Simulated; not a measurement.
The numbers below are computed, except where a source is named.
All-electron atom: the helium ion He+ in 1s1 (the NIST ground configuration).

Level of theory: scalar-relativistic Kohn-Sham, PBE, spin-polarised, spherical densities, finite nucleus; open shells are filled with parallel spins first; Gaussian nuclear charge, rms radius 1.6755 fm (a radial shooting solver on a logarithmic mesh with Libxc functionals).

Energy parts (Ry):
| part | energy |
|---|---|
| total | -3.98776 |
| kinetic | 3.97638 |
| electron-nucleus | -7.97520 |
| Hartree | 1.23807 |
| exchange-correlation | -1.22701 |

Orbitals (lengths in bohr, moments of r in powers of bohr; r(max) is where P^2 peaks; r(90%) holds 90 % of the orbital's charge):
orbital,occ.,eigenvalue (Ry),r(90%),r(max)
1s up,1,-3.08993,1.36,0.4957

The highest occupied level is 1s up at -42.041 eV. The electron density at the nucleus is 2.597 e/bohr^3 (large components only). Summed over all electrons, <r^2> = 0.7793 bohr^2, which gives a Langevin (diamagnetic) susceptibility term of -0.617 x 10^-6 cm^3/mol. The density falls to 0.001 e/bohr^3 at r = 1.99 bohr. Spin moment in Bohr magnetons: 1. For comparison, the ionisation energy in NIST's Atomic Spectra Database is 54.418 eV (theoretical). In exact Kohn-Sham theory the highest level is minus the ionisation energy, but local and semilocal functionals leave it too shallow, through self-interaction and a potential that decays too fast; potentials with the right tail come closer. The spin density at the nucleus is 2.597 e/bohr^3 (1s 2.597).

Time and hardware: the calculation behind this took 0.04 s of wall time on one thread (processor not recorded).
